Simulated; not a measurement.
Computed with an electronic-structure code on PBE0-D4/def2-TZVP structures; ΔE is electronic, products minus reactants. CBS: MP2 limit from def2 TZ/QZ plus the TZ coupled-cluster correction, frozen cores. This one scheme is used for every species. DFT in def2-TZVPP. One conformer a species, not always the lowest.

Reaction (silylene formation by 1,1-elimination): `NCS[SiH2]O` → `O[SiH]` + `NCS`

`NCS[SiH2]O`:

Z-matrix (Å, degrees):
```
C
S 1 1.870
N 1 1.422 2 113.4
H 1 1.089 2 107.5 3 121.7
H 1 1.090 2 107.1 3 -121.6
Si 2 2.117 1 100.6 3 167.0
H 3 1.012 1 111.9 2 -59.7
H 3 1.011 1 112.0 2 62.1
O 6 1.647 2 114.0 1 67.3
H 6 1.485 2 104.7 1 -169.7
H 6 1.482 2 110.5 1 -49.0
H 9 0.959 6 116.7 2 56.1
```

`O[SiH]`:

Cartesian coordinates in Å:
```
O -0.006 -0.605 0.488
Si -0.259 0.798 -0.358
H -0.606 -0.732 1.228
H 0.871 0.539 -1.358
```

`NCS`:

```xyz
8

N     0.565    0.925   -0.349
C    -0.453    0.068    0.213
S    -0.797   -1.380   -0.818
H     0.677    1.759    0.216
H     1.459    0.450   -0.383
H    -1.396    0.619    0.241
H    -0.258   -0.295    1.230
H     0.203   -2.146   -0.352
```

```tsv
species	BHLYP-D4 energy (Eh)
`NCS[SiH2]O`	-860.05845
`O[SiH]`	-365.91398
`NCS`	-494.04046
```

Work out ΔE.

ΔE = (-365.91398) + (-494.04046) − (-860.05845) = 0.10401 Eh = +273.1 kJ/mol. CCSD(T)/CBS gives +264.7 kJ/mol.

What do rigid-rotor, harmonic-oscillator terms from PBE0-D4/def2-TZVP frequencies (298.15 K, 1 bar) make of the CCSD(T)/CBS value? (An estimate is asked.)

Computed: ΔZPE = -10.9 kJ/mol, ΔH = +256.0 kJ/mol, ΔS = 151 J/(mol·K), ΔG = +211.1 kJ/mol. Modes under 50 cm⁻¹ make the entropy rough.

Largest T1 diagnostic among the species: 0.016.

The D4 term adds +16.0 kJ/mol with B3LYP and +8.8 kJ/mol with PBE0; it sums over pairs of atoms, weighted by their polarisabilities, and B3LYP, whose exchange is more repulsive, gets the larger term. From BLYP to BHLYP (50 % exact exchange), in def2-TZVPP and without D4, ΔE moves by +31.9 kJ/mol. In def2-TZVPP, CCSD(T) changes the Hartree–Fock value by +5.0 kJ/mol (the triples alone add +3.9 kJ/mol) and MP2 changes it by +26.1 kJ/mol.

B3LYP here is the variant with VWN-RPA as its local correlation; programs differ in this.

Wall times of runs on species here (4 to 12 atoms): PBE0-D4/def2-TZVPP single point (3 runs), 0.3 to 1.9 s each; BHLYP-D4/def2-TZVPP single point (3 runs), 0.35 to 2 s each; PBE0-D4/def2-TZVP relaxation (3 runs), 2.1 to 45 s each; CCSD(T)/def2-TZVPP single point (3 runs), 1 to 51 s each; PBE0-D4/def2-TZVP vibrational analysis (3 runs), 6 to 96 s each. They ran on 2 to 4 threads of Arm Neoverse V2 or Intel Xeon 6975P-C. The hosts were shared, so the times are rough. The program was a development build.
